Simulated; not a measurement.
Values are calculated unless marked as measured or tabulated.
All-electron atom: the gold ion Au+ in [Kr] 4d10 4f14 5s2 5p4 5d10 6d2 (not the ground configuration). Level of theory: scalar-relativistic Kohn-Sham, PBE, spin-polarised, spherical densities, point nucleus; open shells are filled with parallel spins first (spin-orbit coupling, left out, can overturn this in heavy ions) (a radial shooting solver on a logarithmic mesh with Libxc functionals).

Local quantities along the radius. ELF = 1/(1 + alpha^2) is the electron localisation function; alpha = (tau - tau_W)/tau_unif compares the Pauli kinetic energy density with that of the uniform gas (summed over spins). tau is taken from the large components.

```
   r/bohr * ELF (the largest magnitude, 0.999, reaches the edge; | marks zero)
 0.001654 |                                                      *
 0.002278 |                                                      *
 0.003137 |                                                      *
 0.004354 |                                                      *
 0.005997 |                                                      *
 0.008258 |                                                     *
  0.01137 |                                                 *
  0.01566 |                                   *
  0.02157 |                   *
   0.0297 |                     *
   0.0409 |                                    *
  0.05633 |                                       *
  0.07757 |                        *
   0.1077 |                      *
   0.1483 |                                      *
   0.2042 |                           *
   0.2812 |                 *
   0.3873 |                                      *
   0.5334 |                               *
   0.7345 |                *
    1.011 |                              *
    1.393 |                              *
    1.918 |               *
    2.642 | *
    3.667 |    *
     5.05 |          *
    6.955 |    *
    9.578 *
    13.19 *
```

On this mesh the ELF has minima near r = 0.025, 0.091, 0.24, 0.73, 3.1 bohr, which separate the shells, and maxima near 0.048 (0.74), 0.15 (0.70), 0.45 (0.70), 1.2 (0.62), 5.1 (0.20).

Self-consistent cycle (total energy in hartree, residual of the potential): 1: -18994.95952, 1e+01; 2: -19004.67896, 5e+00; 3: -19006.24519, 9e-01; 4: -19006.14461, 4e-01; 5: -19006.16330, 3e-02; 6: -19006.16854, 2e-02; 7: -19006.16863, 3e-03; 8: -19006.16864, 7e-04; 9: -19006.16864, 4e-04; 10: -19006.16864, 4e-05; 11: -19006.16864, 1e-05; 12: -19006.16864, 7e-07; 13: -19006.16864, 7e-08; 14: -19006.16864, 1e-08.

The calculation behind this took 0.44 s (wall time) on one thread of Arm Neoverse N1. The host was shared with other jobs, which can slow a run.
